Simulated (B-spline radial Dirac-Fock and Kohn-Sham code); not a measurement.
# Atomic californium: differential elastic cross section for electrons at 300 eV

The computed values come from a radial finite-basis atomic code: relativistic (Dirac) partial waves in the static field of the Dirac-Fock atom with Furness-McCarthy exchange, without polarisation or absorption potentials.

Input file task.json (cfg lists n, l and occupation; rrms is the nuclear radius in fm):

```json
{"items": [{
  "Z": 98,
  "q": 0,
  "cfg": [[1, 0, 2], [2, 0, 2], [2, 1, 6], [3, 0, 2], [3, 1, 6], [3, 2, 10], [4, 0, 2], [4, 1, 6], [4, 2, 10], [4, 3, 14], [5, 0, 2], [5, 1, 6], [5, 2, 10], [5, 3, 10], [6, 0, 2], [6, 1, 6], [7, 0, 2]],
  "A": 251,
  "rrms": 5.8435,
  "do": "elastic",
  "energies": [[300, 0]],
  "theta": [0, 1, 2, 3, 5, 7, 10, 15, 20, 25, 30, 40, 50, 60, 70, 80, 90, 100, 110, 120, 130, 140, 150, 160, 170, 180]
}]}
```

Command: `python xray2_run.py task.json out`

```csv
θ (°),dσ/dΩ (a₀²/sr),Sherman function
0,157,0.000
1,153,-0.001
2,142,-0.001
3,126,-0.002
5,87.7,-0.004
7,53.2,-0.007
10,21.8,-0.016
15,6.39,-0.020
20,4.88,0.023
25,4.80,0.060
30,3.85,0.092
40,0.814,0.226
50,0.214,-0.478
60,1.24,-0.165
70,1.18,-0.094
80,0.348,0.038
90,0.0844,0.612
100,0.225,0.062
110,0.165,-0.213
120,0.156,-0.345
130,0.387,-0.106
140,0.367,-0.046
150,0.0398,-0.009
160,0.217,0.019
170,1.12,0.002
180,1.68,0.000
```

The total elastic cross section is 16.5 a₀², the first transport cross section 4.85 a₀² and the second, weighted with (3/2) sin²θ, 6.66 a₀². The mean deflection is ⟨1 − cos θ⟩ = 0.294, and 9.4 % of the collisions scatter beyond 90°.

On this grid of angles the cross section has minima near 50°, 90°, 120°, 150°, from interference among the few low partial waves with large phase shifts.
